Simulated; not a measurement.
Reactions of `CC[O][GaH2]`.

Calculated with an electronic-structure code (gas phase, PBE0-D4/def2-TZVP geometries, no zero-point term in ΔE). CCSD(T)/CBS is the MP2 limit (def2-TZVPP, def2-QZVPP) plus CCSD(T) − MP2 in def2-TZVPP, frozen cores. This one scheme is used for every species, atoms too. Functionals use def2-TZVPP. Open shells (•) are unrestricted, without spin–orbit coupling. Spin–orbit coupling would lower the free atoms: a little for C, O; clearly for Ga. Bonds to Ga, Se are less sure, by a few kJ/mol each and by 10 to 20 or more in all where they break to atoms, as the def2 sets lack core-valence functions. Scalar relativity is left out up to krypton. Each species was taken in one conformer, which may not be the lowest.

```json
{"reaction": "`CC[O][GaH2]` → `[CH3][Ga]([CH3])[OH]`", "CCSD(T)/CBS(def2) (kcal/mol)": "?"}
{"reaction": "`CC[O][GaH2]` + `BOC[SiH](F)F` → `[BH2][GaH][O]CC` + `OC[SiH](F)F`", "CCSD(T)/CBS(def2) (kcal/mol)": "37.2"}
{"reaction": "`CC[O][GaH2]` → `CO[CH2][GaH2]`", "CCSD(T)/CBS(def2) (kcal/mol)": "?"}
{"reaction": "`CC[O][GaH2]` → 2 C• + Ga• + 7 H• + O•", "CCSD(T)/CBS(def2) (kcal/mol)": "912.7"}
{"reaction": "`CC[O][GaH2]` → `C[O][GaH][CH3]`", "CCSD(T)/CBS(def2) (kcal/mol)": "-7.5"}
{"reaction": "`CC[O][GaH2]` → `[CH3][GaH][CH2]O`", "CCSD(T)/CBS(def2) (kcal/mol)": "15.9"}
{"reaction": "`CC[O][GaH2]` + `OB(Cl)Cl` → `CCOB(Cl)Cl` + `[OH][GaH2]`", "CCSD(T)/CBS(def2) (kcal/mol)": "-4.0"}
{"reaction": "`CC[O][GaH2]` → `[CH2]` (triplet) + `C[O][GaH2]`", "CCSD(T)/CBS(def2) (kcal/mol)": "106.1"}
{"reaction": "`CC[O][GaH2]` + `B[SeH]` → `B[Se]C` + `C[O][GaH2]`", "CCSD(T)/CBS(def2) (kcal/mol)": "?"}
{"reaction": "`CC[O][GaH2]` + CH₃NH₂ → `C[NH][GaH2]` + `CCO`", "CCSD(T)/CBS(def2) (kcal/mol)": "1.1"}
```

Question: Fill in the missing values. (Estimate.)

Answer: the program gave: `CC[O][GaH2]` → `[CH3][Ga]([CH3])[OH]`: -31.8 kcal/mol; `CC[O][GaH2]` → `CO[CH2][GaH2]`: +34.3 kcal/mol; `CC[O][GaH2]` + `B[SeH]` → `B[Se]C` + `C[O][GaH2]`: +1.7 kcal/mol.

Largest T1 diagnostic: 0.015, for `C[O][GaH2]`.

Wall times of runs on species here (3 to 13 atoms): PBE0-D4/def2-TZVPP single point (18 runs), 0.5 to 39 s each on 2 to 4 threads, plus one NVIDIA H100 GPU for one of the runs; PBE0-D4/def2-TZVP vibrational analysis (14 runs), 1.9 s to 3.7 min each on 2 to 4 threads. They ran on various AMD EPYC, Arm Neoverse and Intel Xeon processors (where recorded). Some hosts and some GPUs were shared, so the times are rough. The program was a development build.
